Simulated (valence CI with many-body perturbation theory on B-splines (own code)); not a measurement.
# E1 transitions of Fm XCIV

Calculated by configuration interaction combined with many-body perturbation theory (CI+MBPT): five valence electrons over a frozen Dirac-Fock core [He], radial functions for each j: 11 s, 11 p, 10 d, 8 f, 5 g, 2 h, with the one-electron correlation potential Σ1 (screened to all orders), the two-electron term Σ2, the three-electron term Σ3, Breit, model QED; selected single and double excitations, second order for the rest, scaled by the run's own slope (own B-spline code, finite nucleus).

No measured spectrum was set against this ion. As an estimate, large intervals hold to a few tenths of a per cent, small ones and those within an open d or f shell to about a per cent. Among the levels kept, up to 7700 cm⁻¹ of a level comes from second order outside the variational space, and about a tenth of that is noise between levels of different J, which matters for small intervals.

Lines 101 to 150 of 600 in falling wavelength, among levels below 29127 eV, chosen from the strongest by gf and those to the six lowest levels. Wavelengths and rates use the calculated energies. Electric multipoles are in the length gauge, E1 and E2 with the static RPA response of the core. Weak lines are less certain than strong ones. Lines between different terms over intervals too small for the method are left out, as are lines whose strength nearly cancels. The highest levels of a list are the least certain.

Levels are named by their leading jj configuration (3d3/2^4 stands for four electrons in 3d with j = 3/2), which in mixed levels can hold well under half, so a name can repeat and another be missing. Letters in brackets count levels of one name in rising energy.

| λ vac (Å) | Upper | Lower | A (s⁻¹) | log gf | Branch % |
| --- | --- | --- | --- | --- | --- |
| 19.22 | (2s 2p1/2^2 2p3/2 3d3/2) J=5/2 [b] | (2s^2 2p1/2 2p3/2 3d3/2) J=7/2 | 1.03e+11 | -1.47 | 0.0 |
| 19.09 | (2s 2p1/2^2 2p3/2 3d5/2) J=7/2 [b] | (2s^2 2p1/2 2p3/2 3d5/2) J=9/2 | 9.93e+10 | -1.36 | 0.0 |
| 18.92 | (2s 2p1/2^2 2p3/2 3p3/2) J=5/2 [b] | (2s^2 2p1/2 2p3/2 3p3/2) J=7/2 | 1.07e+11 | -1.46 | 0.0 |
| 18.91 | (2s 2p1/2^2 2p3/2 3p1/2) J=3/2 [b] | (2s^2 2p1/2 2p3/2 3p1/2) J=5/2 | 1.29e+11 | -1.56 | 0.0 |
| 17.79 | (2p1/2^2 2p3/2^2 3s) J=3/2 | (2s 2p1/2 2p3/2^2 3s) J=5/2 [b] | 1.60e+11 | -1.52 | 0.0 |
| 17.13 | (2s 2p1/2^2 2p3/2^2) J=3/2 | (2s^2 2p1/2 2p3/2^2) J=5/2 | 1.69e+11 | -1.53 | 0.0 |
| 17.05 | (2p1/2^2 2p3/2^2 3s) J=5/2 | (2s 2p1/2 2p3/2^2 3s) J=7/2 | 1.83e+11 | -1.32 | 0.0 |
| 16.72 | (2s 2p1/2^2 2p3/2^2) J=3/2 | (2s^2 2p1/2 2p3/2^2) J=3/2 | 4.72e+10 | -2.10 | 0.0 |
| 16.46 | (2p1/2^2 2p3/2^3) J=3/2 | (2s 2p1/2 2p3/2^3) J=5/2 | 2.87e+11 | -1.33 | 0.0 |
| 15.70 | (2s^2 2p1/2^2 4d3/2) J=3/2 | (2s^2 2p1/2^2 4p1/2) J=1/2 | 7.51e+12 | 0.05 | 1.1 |
| 15.33 | (2s^2 2p1/2^2 4p3/2) J=3/2 | (2s^2 2p1/2^2 4s) J=1/2 | 9.20e+12 | 0.11 | 5.4 |
| 9.411 | (2s^2 2p1/2^2 6p1/2) J=1/2 | (2s^2 2p1/2^2 5d3/2) J=3/2 | 2.34e+13 | -0.21 | 9.7 |
| 9.385 | (2s^2 2p1/2^2 6s) J=1/2 | (2s^2 2p1/2^2 5p3/2) J=3/2 | 3.76e+13 | 0.00 | 12.4 |
| 8.618 | (2s^2 2p1/2^2 6p3/2) J=3/2 | (2s^2 2p1/2^2 5d5/2) J=5/2 | 1.10e+13 | -0.31 | 10.4 |
| 8.607 | (2s^2 2p1/2^2 6d3/2) J=3/2 | (2s^2 2p1/2^2 5f5/2) J=5/2 | 5.10e+12 | -0.65 | 1.6 |
| 8.534 | (2s^2 2p1/2^2 6d5/2) J=5/2 | (2s^2 2p1/2^2 5f7/2) J=7/2 | 3.87e+12 | -0.60 | 0.6 |
| 8.504 | (2s^2 2p1/2^2 6f5/2) J=5/2 | (2s^2 2p1/2^2 5g7/2) J=7/2 | 1.17e+12 | -1.12 | 0.3 |
| 8.503 | (2s^2 2p1/2^2 6f7/2) J=7/2 | (2s^2 2p1/2^2 5g9/2) J=9/2 | 1.03e+12 | -1.05 | 0.3 |
| 8.420 | (2s^2 2p1/2^2 6h9/2) J=9/2 | (2s^2 2p1/2^2 5g9/2) J=9/2 | 2.81e+12 | -0.52 | 2.1 |
| 8.370 | (2s^2 2p1/2^2 6h11/2) J=11/2 | (2s^2 2p1/2^2 5g9/2) J=9/2 | 1.28e+14 | 1.21 | 98.3 |
| 8.359 | (2s^2 2p1/2^2 6g7/2) J=7/2 | (2s^2 2p1/2^2 5f7/2) J=7/2 | 3.10e+12 | -0.59 | 1.5 |
| 8.290 | (2s^2 2p1/2^2 6h9/2) J=9/2 | (2s^2 2p1/2^2 5g7/2) J=7/2 | 1.27e+14 | 1.12 | 96.1 |
| 8.284 | (2s^2 2p1/2^2 6g9/2) J=9/2 | (2s^2 2p1/2^2 5f7/2) J=7/2 | 8.64e+13 | 0.95 | 43.4 |
| 8.210 | (2s^2 2p1/2^2 6f5/2) J=5/2 | (2s^2 2p1/2^2 5d5/2) J=5/2 | 3.87e+12 | -0.63 | 1.1 |
| 8.141 | (2s^2 2p1/2^2 6g7/2) J=7/2 | (2s^2 2p1/2^2 5f5/2) J=5/2 | 8.44e+13 | 0.83 | 41.2 |
| 8.108 | (2s^2 2p1/2^2 6p3/2) J=3/2 | (2s^2 2p1/2^2 5d3/2) J=3/2 | 8.99e+11 | -1.45 | 0.9 |
| 8.086 | (2s^2 2p1/2^2 6f7/2) J=7/2 | (2s^2 2p1/2^2 5d5/2) J=5/2 | 5.56e+13 | 0.64 | 15.9 |
| 7.922 | (2s^2 2p1/2^2 6d3/2) J=3/2 | (2s^2 2p1/2^2 5p3/2) J=3/2 | 6.24e+12 | -0.63 | 2.0 |
| 7.746 | (2s^2 2p1/2^2 6f5/2) J=5/2 | (2s^2 2p1/2^2 5d3/2) J=3/2 | 5.08e+13 | 0.44 | 14.1 |
| 7.667 | (2s^2 2p1/2^2 6d5/2) J=5/2 | (2s^2 2p1/2^2 5p3/2) J=3/2 | 3.11e+13 | 0.22 | 4.5 |
| 7.326 | (2s^2 2p1/2^2 6s) J=1/2 | (2s^2 2p1/2^2 5p1/2) J=1/2 | 9.95e+12 | -0.80 | 3.3 |
| 7.102 | (2s^2 2p1/2^2 6p1/2) J=1/2 | (2s^2 2p1/2^2 5s) J=1/2 | 2.37e+13 | -0.44 | 9.8 |
| 6.805 | (2s 2p1/2^2 2p3/2 3p3/2) J=5/2 [a] | (2s 2p1/2^2 2p3/2 3s) J=3/2 [b] | 1.07e+12 | -1.35 | 0.1 |
| 6.758 | (2s^2 2p1/2 2p3/2 3d3/2) J=3/2 [a] | (2s^2 2p1/2 2p3/2 3p1/2) J=3/2 [b] | 1.60e+12 | -1.36 | 0.1 |
| 6.753 | (2s 2p1/2^2 2p3/2 3p3/2) J=1/2 [a] | (2s 2p1/2^2 2p3/2 3s) J=3/2 [b] | 3.32e+12 | -1.34 | 0.2 |
| 6.699 | (2s^2 2p1/2 2p3/2 3d5/2) J=5/2 [b] | (2s 2p1/2^2 2p3/2 3s) J=3/2 [b] | 1.70e+12 | -1.16 | 0.0 |
| 6.687 | (2s 2p1/2^2 2p3/2 3p3/2) J=1/2 [a] | (2s 2p1/2^2 2p3/2 3s) J=1/2 | 2.85e+12 | -1.42 | 0.2 |
| 6.644 | (2s^2 2p1/2 2p3/2 3d3/2) J=5/2 [b] | (2s^2 2p1/2 2p3/2 3p1/2) J=3/2 [b] | 1.42e+13 | -0.25 | 0.2 |
| 6.620 | (2s^2 2p1/2 2p3/2 3d3/2) J=3/2 [b] | (2s^2 2p1/2 2p3/2 3p1/2) J=3/2 [b] | 1.40e+13 | -0.43 | 0.2 |
| 6.562 | (2s^2 2p1/2 2p3/2 3d3/2) J=1/2 [b] | (2s^2 2p1/2 2p3/2 3p1/2) J=3/2 [b] | 1.67e+13 | -0.67 | 0.2 |
| 6.489 | (2s 2p1/2^2 2p3/2 3d3/2) J=5/2 [a] | (2s 2p1/2^2 2p3/2 3p1/2) J=3/2 [a] | 1.15e+13 | -0.36 | 1.8 |
| 6.477 | (2s 2p1/2^2 2p3/2 3d3/2) J=5/2 [a] | (2s 2p1/2^2 2p3/2 3p1/2) J=5/2 | 1.32e+13 | -0.30 | 2.1 |
| 6.469 | (2s 2p1/2^2 2p3/2 3d3/2) J=3/2 [b] | (2s 2p1/2^2 2p3/2 3p1/2) J=3/2 [b] | 1.08e+13 | -0.57 | 0.9 |
| 6.468 | (2s^2 2p1/2 2p3/2 3d3/2) J=5/2 [a] | (2s^2 2p1/2 2p3/2 3p1/2) J=5/2 | 5.76e+12 | -0.66 | 0.9 |
| 6.467 | (2s 2p1/2^2 2p3/2 3d3/2) J=3/2 [b] | (2s 2p1/2^2 2p3/2 3p1/2) J=1/2 | 1.37e+13 | -0.46 | 1.2 |
| 6.464 | (2s 2p1/2^2 2p3/2 3p3/2) J=3/2 [a] | (2s 2p1/2^2 2p3/2 3s) J=3/2 [a] | 2.51e+13 | -0.20 | 2.5 |
| 6.462 | (2s^2 2p1/2^2 3d3/2) J=3/2 | (2s^2 2p1/2^2 3p1/2) J=1/2 | 2.49e+13 | -0.21 | 2.7 |
| 6.454 | (2s 2p1/2^2 2p3/2 3d3/2) J=3/2 [a] | (2s 2p1/2^2 2p3/2 3p1/2) J=3/2 [a] | 2.00e+13 | -0.30 | 1.6 |
| 6.452 | (2s 2p1/2^2 2p3/2 3d3/2) J=5/2 [b] | (2s 2p1/2^2 2p3/2 3p1/2) J=3/2 [b] | 2.51e+13 | -0.03 | 3.3 |
| 6.443 | (2s 2p1/2^2 2p3/2 3d3/2) J=7/2 | (2s 2p1/2^2 2p3/2 3p1/2) J=5/2 | 2.50e+13 | 0.09 | 8.3 |

(1) How does gf follow from A for the line at 6.468 Å?

## Answers

(1) gf = 1.4992 × (2J+1)_upper × A / σ², with σ = 15461301 cm⁻¹ and 2J+1 = 6: gf = 0.217.

Run time: the calculation behind this needed 2.2 min (wall time) on one thread of Arm Neoverse V1. The host was shared with other jobs.
